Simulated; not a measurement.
Harmonic frequencies (cm⁻¹) at PBE0-D4/def2-TZVP from the program: 65, 156, 251, 330, 684, 692, 777, 870, 905, 1012, 1027, 1082, 1093, 1223, 1245, 1406, 2581, 2652, 2665, 2999, 3146.

Each molecule was computed in one conformer, which needn't be the lowest.

(1) Which molecule is it?
A. `BB(C)Cl`
B. `FBSCF`
C. `BO[SiH2]Br`
D. `BCBCl`

Answers

(1) D.

Wall-clock times of runs on species here: PBE0-D4/def2-TZVP vibrational analysis (4 runs), 89 s to 2.3 min each. They ran on 2 to 4 threads of Arm Neoverse V1 or Arm Neoverse V2. Shared hosts; development build.
